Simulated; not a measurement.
Basis sets compared for nido-2,3-C2B4H8 (F for H, site a on B) (C2H7B4F). Charge 0, multiplicity 1. Geometry B3LYP-D4/def2-SVP. The program on 4 threads of Arm Neoverse V1 on a shared host; times are rough, and most runs start from earlier orbitals.

```xyz
14

B    -0.4569   -1.2978    0.2683
B     0.0037    1.4191   -0.0320
B    -0.2388    0.1939    1.2682
B     0.8997   -0.1212   -0.0068
C    -0.2555   -0.8126   -1.1544
C    -0.0282    0.5882   -1.3049
F    -0.4455   -2.5627    0.7369
H     0.0208   -1.4924   -1.9665
H     0.3947    2.5384    0.1272
H    -0.0641    0.2797    2.4470
H     2.0744   -0.3292    0.0295
H     0.4093    0.9512   -2.2394
H    -1.3132   -0.5591    1.0056
H    -1.0002    1.2045    0.8214
```

Binding counts from free atoms (B doublet, C triplet, F doublet, H doublet) in the same basis, without a counterpoise term.

| level | functions | energy (Eh) | HOMO (eV) | LUMO (eV) | binding per atom (eV) | wall time |
| --- | --- | --- | --- | --- | --- | --- |
| PBE-D4/def2-SVP | 133 | -279.1651 | -6.41 | -1.36 | 4.48 | 1.3 s |
| PBE0-D4/def2-SVP | 133 | -279.2077 | -7.53 | -0.45 | 4.43 | 1.6 s |

Q: Estimate the rows for PBE-D4/def2-TZVP (with forces), PBE0-D4/def2-TZVP.

A: 
| level | functions | energy (Eh) | HOMO (eV) | LUMO (eV) | binding per atom (eV) | wall time |
| --- | --- | --- | --- | --- | --- | --- |
| PBE-D4/def2-TZVP (with forces) | 259 | -279.4708 | -6.47 | -1.47 | 4.42 | 3.4 s |
| PBE0-D4/def2-TZVP | 259 | -279.5093 | -7.55 | -0.54 | 4.36 | 4 s |
